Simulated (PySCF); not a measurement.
# Low-lying terms of At⁷⁺ (astatine, charge +7)

Ground state [Xe] 4f14 5d10, ¹S. Computed with PySCF 2.14 in def2-TZVPPD with one added diffuse shell each of s, p, d, f type with the def2 core potential (60 electrons) (8s7p5d3f, 75 functions), with a scalar-relativistic core potential. Vertical excitation energies in eV without spin-orbit coupling; excited terms of each kind are numbered among those the solver found. Frozen: 5s2 5p6.

| term | leading excitation | EOM-EE-CCSD |
| --- | --- | --- |
| 1 3D | 5d → s | 31.533 |
| 1 1D | 5d → s | 32.650 |
| 1 3P° | 5d → p | 49.539 |
| 1 3F° | 5d → p | 50.245 |
| 1 1F° | 5d → p | 50.818 |
| 1 1D° | 5d → p | 51.565 |
| 1 1P° | 5d → p | 51.611 |
| 1 3D° | 5d → p | 51.616 |
| 1 3G | 5d → d | 72.423 |
| 1 1G | 5d → d | 72.803 |
| 2 3D | 5d → d | 72.810 |
| 1 1F | 5d → d | 73.310 |

The spin-orbit splitting of the hole, absent here, rivals or exceeds the spacing of these terms, so the LS terms are model states.

The solver can miss terms.
